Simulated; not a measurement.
Calculated with an electronic-structure code (gas phase, PBE0-D4/def2-TZVP geometries, no zero-point term in ΔE). CCSD(T)/CBS is the MP2 limit (def2-TZVPP, def2-QZVPP) plus CCSD(T) − MP2 in def2-TZVPP, frozen cores. Double bonds are as drawn, so ΔE can hold a change between cis and trans. Functionals use def2-TZVPP. B3LYP here is the variant with VWN-RPA as its local correlation; programs differ in this. Each species was taken in one conformer, which may not be the lowest.

Reaction (formal exchange of groups at the Al–C bond): `F/[C]([AlH2])=C\[SiH3]` + `CC[SiH3]` → `CC[SiH2][AlH2]` + `F/C=C/[SiH3]`

```tsv
level	ΔE (kJ/mol)	difference from CCSD(T)/CBS
PBE-D4	-4.6	-10.9
r2SCAN-D4	4.1	-2.2
PBE0-D4	-5.4	-11.7
B3LYP-D4	9.1	2.8
ωB97X-V	5.7	-0.6
ωB97M-V	12.5	6.2
B2PLYP	10.7	4.4
PBE	-4.9	-11.2
r2SCAN	4.2	-2.1
PBE0	-5.5	-11.8
B3LYP	8.4	2.1
HF/def2-TZVPP	10.0	3.7
MP2/def2-TZVPP	12.0	5.7
SCS-MP2/def2-TZVPP	12.8	6.5
CCSD/def2-TZVPP	5.3	-1.0
CCSD(T)/def2-TZVPP	5.8	-0.5
HF/def2-QZVPP	10.5	4.2
MP2/def2-QZVPP	12.5	6.2
SCS-MP2/def2-QZVPP	13.1	6.8
HF/CBS(def2)	10.6	4.3
MP2/CBS(def2)	12.5	6.2
CCSD/CBS(def2)	5.7	-0.6
CCSD(T)/CBS	6.3	0
```

Largest T1 diagnostic among the species: 0.013.

CCSD(T)/CBS has its own doubt, a few kJ/mol and more with outer-core shells, so smaller differences from it don't rank the levels.

Wall times of runs on species here (9 to 13 atoms): PBE-D4/def2-TZVPP single point (4 runs), 2.5 to 2.9 s each on 2 to 4 threads; PBE0-D4/def2-TZVP vibrational analysis (2 runs), 1.7 to 2.1 min each on 2 threads. The processor was Arm Neoverse V1 (where recorded). Some hosts were shared, and the program was a development build.
